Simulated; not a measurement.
An input meant for [VO4]3- (VO4³⁻) (charge -3, singlet; atoms displaced at random, 0.15 Å in each coordinate).

```yaml
crystal:
  periodic: [false, false, false]
  atoms:
    - {symbol: V, position_ang: [0.017559, -0.109853, -0.065878]}
    - {symbol: O, position_ang: [0.140601, 0.081747, 1.676609]}
    - {symbol: O, position_ang: [1.413282, 0.305151, -0.600535]}
    - {symbol: O, position_ang: [-0.829796, 1.585403, -0.787324]}
    - {symbol: O, position_ang: [-0.781918, -1.464894, -0.636667]}
basis:
  gaussian: {orbitals: cc-pVTZ-PP}
total_charge: -3
hamiltonian: {xc: {name: B2PLYP}}
scf: {omitted_lower_state_checks: [starts]}
output: {forces: true}
```

```sh
$ dft run in.yaml --threads 4 --pin off --events-out ev --progress --plain --max-ram 3916MiB
```

It prints (some lines left out):

```
Functional definition: B2PLYP
Error: [file] the basis set cc-pVTZ-PP has no functions for V
```

Q: Something in this input is off. What?

A: The basis set is misnamed or doesn't suit the job. The program refused the input.

The run behind this (5 atoms in its input) lasted 0.21 s of wall time on 4 threads of Intel Xeon at 2.5 GHz. The host was shared, and the program was a development build.
